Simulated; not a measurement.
Reaction (substitution at a C–B bond): `CC#CBO` + H₂S → `CC#CS` + `BO`

Program: an electronic-structure code. Geometries: PBE0-D4/def2-TZVP. ΔE: electronic, gas phase. CCSD(T)/CBS is the MP2 limit (def2-TZVPP, def2-QZVPP) plus CCSD(T) − MP2 in def2-TZVPP, frozen cores. This one scheme is used for every species. Functionals use def2-TZVPP. Each species was taken in one conformer, which may not be the lowest.

`CC#CBO`:

Cartesian coordinates in Å:
```
C -1.654 1.520 0.225
C -0.631 0.509 0.070
C 0.231 -0.330 -0.056
B 1.252 -1.436 -0.231
O 2.570 -1.149 -0.094
H -2.294 1.290 1.080
H -2.290 1.564 -0.663
H -1.216 2.509 0.382
H 0.904 -2.557 -0.488
H 3.128 -1.920 -0.225
```

H₂S:

Z-matrix (Å, degrees):
```
S
H 1 1.341
H 1 1.341 2 92.3
```

`CC#CS`:

Cartesian coordinates in Å:
```
C -0.512 -0.680 1.222
C -0.027 -0.131 -0.027
C 0.380 0.333 -1.063
S 0.934 0.842 -2.566
H -0.378 -1.764 1.239
H -1.574 -0.468 1.371
H 0.041 -0.266 2.070
H 1.136 2.134 -2.246
```

`BO`:

Cartesian coordinates in Å:
```
B 0.378 0.180 0.045
O -0.770 -0.137 -0.586
H 1.150 0.870 -0.554
H 0.596 -0.220 1.157
H -1.354 -0.692 -0.063
```

**Question.** Is it downhill or uphill in electronic energy at CCSD(T)/CBS, and by how much? (Estimate.)

**Answer.** The program gave: Uphill: ΔE = +1.00 eV.

**Question.** What do these levels give: LDA (SPW92), BLYP-D4, r2SCAN-D4, PBE0-D4, r2SCAN0-D4, revPBE, PBE0, CCSD/def2-SVP, CCSD/def2-TZVPP, MP2/def2-QZVPP, HF/CBS(def2), MP2/CBS(def2)? (Estimate.)

**Answer.** The program gave: LDA (SPW92) 0.95, BLYP-D4 0.95, r2SCAN-D4 1.00, PBE0-D4 0.95, r2SCAN0-D4 0.99, revPBE 0.93, PBE0 0.96, CCSD/def2-SVP 1.03, CCSD/def2-TZVPP 1.02, MP2/def2-QZVPP 0.97, HF/CBS(def2) 1.04, MP2/CBS(def2) 0.96 eV.

Largest T1 diagnostic among the species: 0.014.

Leaving LDA and LC-ωPBE aside and taking each functional with its dispersion term where it has one, the values, not all of them listed here, spread over 0.14 eV, from revPBE-D4 to B97M-V. From BLYP to BHLYP (50 % exact exchange), in def2-TZVPP and without D4, ΔE moves by +0.04 eV.

Wall times of runs on species here (3 to 10 atoms): revPBE-D4/def2-TZVPP single point (4 runs), 0.15 to 2.6 s each; PBE-D4/def2-TZVPP single point (4 runs), 0.2 to 2.8 s each; r2SCAN0-D4/def2-TZVPP single point (4 runs), 0.55 to 4.2 s each; B97M-V/def2-TZVPP single point (4 runs), 0.55 to 8.5 s each; MP2/def2-QZVPP single point (2 runs), 9.5 to 21 s each; PBE0-D4/def2-TZVP vibrational analysis (4 runs), 2.9 to 94 s each. They ran on 2 threads of AMD EPYC 9R45 or Arm Neoverse V1 (where recorded). Some hosts were shared, so the times are rough. The program was a development build.
